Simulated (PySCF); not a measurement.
Intended: H2N, charge -1, singlet, at a GFN2-xTB geometry (a state made from the parent by changing its charge) (in this run its highest filled SCF level lies above zero, so its values depend strongly on the basis, on diffuse functions most of all), WB97X/6-31G*, TDA (PySCF).

The PySCF input:
```python
from pyscf import gto, scf, dft, tdscf

mol = gto.M(
    atom='''
N     0.00623569    0.14507572    0.03280017
H    -0.83228303   -0.47085954   -0.12395684
H     0.78863321   -0.54467052   -0.10564435
''',
    basis='6-31g*',
    charge=-1,
    verbose=4,
)

mf = dft.RKS(mol)
mf.xc = 'wb97x'
mf.kernel()
td = mf.TDDFT_TDA()
td.nstates = 5
td.kernel()
td.analyze()
```

What the program printed (banner, timings and long lists left out):

```
direct_scf_tol = 1e-13
XC library pyscf.dft.libxc version 7.1.2
    S. Lehtola, C. Steigemann, M. J. T. Oliveira, and M. A. L. Marques,  SoftwareX 7, 1–5 (2018)
XC functionals = wb97x
    J.-D. Chai and M. Head-Gordon,  J. Chem. Phys. 128, 084106 (2008)
radial grids:
    Treutler-Ahlrichs [JCP 102, 346 (1995); DOI:10.1063/1.469408] (M4) radial grids

becke partition: Becke, JCP 88, 2547 (1988); DOI:10.1063/1.454033
pruning grids: <function nwchem_prune>
grids dens level: 3
symmetrized grids: False
atomic radii adjust function: <function treutler_atomic_radii_adjust>
small_rho_cutoff = 0
Set gradient conv threshold to 3.16228e-05
Initial guess from minao.
tot grids = 33520
init E= -55.580713205153
  HOMO = -0.254014806712711  LUMO = 0.131259562290641  gap/eV = 10.48385
cycle= 1 E= -55.7062891605107  delta_E= -0.126  |g|= 0.688  |ddm|= 1.37
  HOMO = 0.224830953297099  LUMO = 0.527432355277355  gap/eV = 8.23420
cycle= 2 E= -55.7319558442789  delta_E= -0.0257  |g|= 0.624  |ddm|= 1.26
  HOMO = 0.0632432354143191  LUMO = 0.475467745386752  gap/eV = 11.21720
cycle= 3 E= -55.8182551811948  delta_E= -0.0863  |g|= 0.0209  |ddm|= 0.557
  HOMO = 0.06210596965545  LUMO = 0.477573864571782  gap/eV = 11.30546
cycle= 4 E= -55.8184018274967  delta_E= -0.000147  |g|= 0.00805  |ddm|= 0.0408
  HOMO = 0.0589767580537113  LUMO = 0.475875177895317  gap/eV = 11.34438
cycle= 5 E= -55.818426925128  delta_E= -2.51e-05  |g|= 0.000944  |ddm|= 0.0221
  HOMO = 0.0586914839158927  LUMO = 0.475776048890239  gap/eV = 11.34945
cycle= 6 E= -55.8184276788807  delta_E= -7.54e-07  |g|= 0.000257  |ddm|= 0.00482
  HOMO = 0.0586625733586685  LUMO = 0.475778707826431  gap/eV = 11.35031
cycle= 7 E= -55.8184277776402  delta_E= -9.88e-08  |g|= 3.72e-05  |ddm|= 0.00232
  HOMO = 0.0586587786775588  LUMO = 0.475777543221892  gap/eV = 11.35038
cycle= 8 E= -55.8184277792029  delta_E= -1.56e-09  |g|= 1.53e-06  |ddm|= 0.000239
  HOMO = 0.0586585015074137  LUMO = 0.475777619724794  gap/eV = 11.35039
cycle= 9 E= -55.8184277792043  delta_E= -1.44e-12  |g|= 8.99e-08  |ddm|= 7.95e-06
  HOMO = 0.0586585202874024  LUMO = 0.475777614016753  gap/eV = 11.35039
Extra cycle  E= -55.8184277792044  delta_E= -8.53e-14  |g|= 3.18e-08  |ddm|= 1.85e-07
converged SCF energy = -55.8184277792044
Traceback (most recent call last):
  File "input.py", line 17, in <module>
  File "site-packages/pyscf/scf/hf.py", line 1813, in __getattr__
AttributeError: 'RKS' object has no attribute 'TDDFT_TDA'
```

### Question
What went wrong, and how is it mended?

### Answer
The class name is misspelt. The run stops with an error: `AttributeError: 'RKS' object has no attribute 'TDDFT_TDA'`. Mend: TDA.
```diff
 mf.kernel()
-td = mf.TDDFT_TDA()
+td = mf.TDA()
 td.nstates = 5
```
The mended run converges to -55.81843 Eh.
